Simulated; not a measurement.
Isolated molecules relaxed with PBE0-D4/def2-TZVP; ΔE leaves out vibrations. CCSD(T)/CBS is the MP2 limit (def2-TZVPP, def2-QZVPP) plus CCSD(T) − MP2 in def2-TZVPP, frozen cores. This one scheme is used for every species. DFT in def2-TZVPP. B3LYP here is the variant with VWN-RPA as its local correlation; programs differ in this. def2 core potentials past Kr. For Sn outer-core shells are correlated without core-valence functions, which leaves a few kJ/mol of doubt a bond. Each species was taken in one conformer, which may not be the lowest.

Reaction (redistribution): `[OH][SnH]([Cl])[Cl]` + `COB[SiH3]` → `C[O][SnH]([OH])[Cl]` + `[SiH3]BCl`

```json
{"level": "r2SCAN-D4", "ΔE (kJ/mol)": "120.2"}
{"level": "ωB97M-V", "ΔE (kJ/mol)": "122.8"}
{"level": "PBE0", "ΔE (kJ/mol)": "124.1"}
{"level": "B3LYP", "ΔE (kJ/mol)": "126.1"}
```

(1) What does CCSD(T)/CBS give? (An estimate is asked.)

Largest T1 diagnostic among the species: 0.014.

## Answers

(1) Computed: +115.8 kJ/mol. The listed levels differ from it by 4.4, 7.0, 8.3, 10.3 kJ/mol.

From PBE to PBE0 (25 % exact exchange), in def2-TZVPP and without D4, ΔE moves by +3.6 kJ/mol. In def2-TZVPP, CCSD(T) changes the Hartree–Fock value by −14.4 kJ/mol (the triples alone add −2.1 kJ/mol) and MP2 changes it by −15.4 kJ/mol.

CCSD(T)/CBS has its own doubt, a few kJ/mol and more with outer-core shells, so smaller differences from it don't rank the levels.

Wall times of runs on species here (6 to 11 atoms): PBE0-D4/def2-TZVPP single point (4 runs), 2.1 to 7.5 s each; PBE0-D4/def2-TZVP vibrational analysis (2 runs), 48 s to 2 min each. They ran on 2 threads of AMD EPYC 7R13 or Intel Xeon Platinum 8488C (where recorded). Some hosts were shared, and the program was a development build.
